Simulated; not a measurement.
Calculated with an electronic-structure code (gas phase, PBE0-D4/def2-TZVP geometries, no zero-point term in ΔE). CCSD(T)/CBS adds triple-zeta CCSD(T) − MP2 to the extrapolated MP2 energy (def2 sets, frozen cores). This one scheme is used for every species. Functionals use def2-TZVPP. B3LYP here is the variant with VWN-RPA as its local correlation; programs differ in this. One conformer a species, not always the lowest.

Consider the substitution at a C–B bond: `CC(=N)BO` + `OBS` → `CC(=N)SBO` + `BO`.

CCSD(T)/CBS gives +31.7 kJ/mol.

**Question.** Another level gave +32.8 kJ/mol. Which?
A. PBE/def2-TZVPP
B. HF/def2-TZVPP
C. CCSD/def2-TZVPP
D. B3LYP/def2-TZVPP

**Answer.** D. B3LYP 32.8, PBE 25.1, HF/def2-TZVPP 44.0, CCSD/def2-TZVPP 38.3 kJ/mol.

Largest T1 diagnostic among the species: 0.014.

From PBE to PBE0 (25 % exact exchange), in def2-TZVPP and without D4, ΔE moves by +5.2 kJ/mol. The D4 term adds −5.3 kJ/mol with B3LYP and −2.9 kJ/mol with PBE0; it sums over pairs of atoms, weighted by their polarisabilities, and B3LYP, whose exchange is more repulsive, gets the larger term.

CCSD(T)/CBS has its own doubt, a few kJ/mol and more with outer-core shells, so smaller differences from it don't rank the levels.

Wall-clock times of runs on species here (5 to 12 atoms): PBE0-D4/def2-TZVPP single point (4 runs), 0.65 to 3.8 s each; CCSD(T)/def2-TZVPP single point (4 runs), 2.5 s to 5.2 min each. They ran on 2 to 4 threads of Arm Neoverse V1 (where recorded). Some hosts were shared, so the times are rough. The program was a development build.
